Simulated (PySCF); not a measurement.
In(Cp) (C5H5In), SMILES [In+].c1[cH-]ccc1 (of its parts, which are bonded in the computed structure), neutral, multiplicity 1.

Coordinates come from a B3LYP-D3(BJ)/def2-SVP optimisation. The isomer is the one that the SMILES or the coordinates give; other isomers of the formula were not compared. The def2 effective core potentials stand for the cores of In; spin–orbit coupling is left out.

The numbers are results of TDDFT-PBE0/def2-SVPD (PySCF), not measurements.

Vertical excitations; the highest root listed may be one member of a degenerate set. The molecule is in vacuum. State labels are in the subgroup Cs.

```
state  symmetry  energy (eV)  λ (nm)      f                                 main pairs
-----  --------  -----------  ------  -----  -----------------------------------------
S1           A"         4.36     284  0.000         HOMO−1→LUMO+1 50 %, HOMO→LUMO 50 %
S2           A'         4.41     281  0.000  HOMO→LUMO+1, HOMO−1→LUMO (degenerate set)
S3           A"         4.41     281  0.000  HOMO→LUMO, HOMO−1→LUMO+1 (degenerate set)
S4           A'         5.17     240  0.240         HOMO−1→LUMO 47 %, HOMO→LUMO+1 47 %
S5           A"         5.25     236  0.018               HOMO→LUMO+2 (degenerate set)
S6           A'         5.25     236  0.018             HOMO−1→LUMO+2 (degenerate set)
S7           A"         5.89     211  0.056             HOMO−2→LUMO+1 (degenerate set)
S8           A'         5.89     211  0.056               HOMO−2→LUMO (degenerate set)
S9           A"         6.09     204  0.038               HOMO→LUMO+3 (degenerate set)
S10          A'         6.09     204  0.038             HOMO−1→LUMO+3 (degenerate set)
T1           A'         3.97     313      0         HOMO→LUMO+1 49 %, HOMO−1→LUMO 49 %
T2           A"         4.10     302      0  HOMO−1→LUMO+1, HOMO→LUMO (degenerate set)
T3           A'         4.10     302      0  HOMO−1→LUMO, HOMO→LUMO+1 (degenerate set)
T4           A"         4.36     284      0         HOMO→LUMO 50 %, HOMO−1→LUMO+1 50 %
```
Triplets are in the Tamm–Dancoff approximation, which puts them higher than full response would, so one can lie above its singlet here.
